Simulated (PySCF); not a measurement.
Input for PySCF:
```python
from pyscf import gto, scf, dft

mol = gto.M(
    atom='''
P    -0.00000000   -0.00000000   -1.02175380
P     0.00000000    0.00000000    1.02175380
''',
    basis='6-31g**',
    spin=2,
    verbose=4,
)

mf = dft.UKS(mol)
mf.xc = 'bhandhlyp'
mf = mf.density_fit(auxbasis='def2-universal-jkfit')
mf.kernel()
```

What is the computed Mulliken (on the basis functions themselves) charges in atom order (PySCF with DF-BHANDHLYP/6-31G**)?

P1 0.00, P2 0.00

What number of basis functions does DF-BHANDHLYP/6-31G** give?

36

Estimate the total energy that DF-BHANDHLYP/6-31G** returns for this input.

-682.538350 Ha

Predict the <S^2> from DF-BHANDHLYP/6-31G**.

2.007

Estimate the dipole moment that DF-BHANDHLYP/6-31G** returns for this input.

0.00 D

Predict the HOMO energy from DF-BHANDHLYP/6-31G**.

-6.05 eV

The input sets a triplet, which is an excited state of P2 (the ground state is a singlet). The SCF also converged on a triplet solution that isn't the lowest: it passed through -682.53996 Ha on the way, below its final energy.
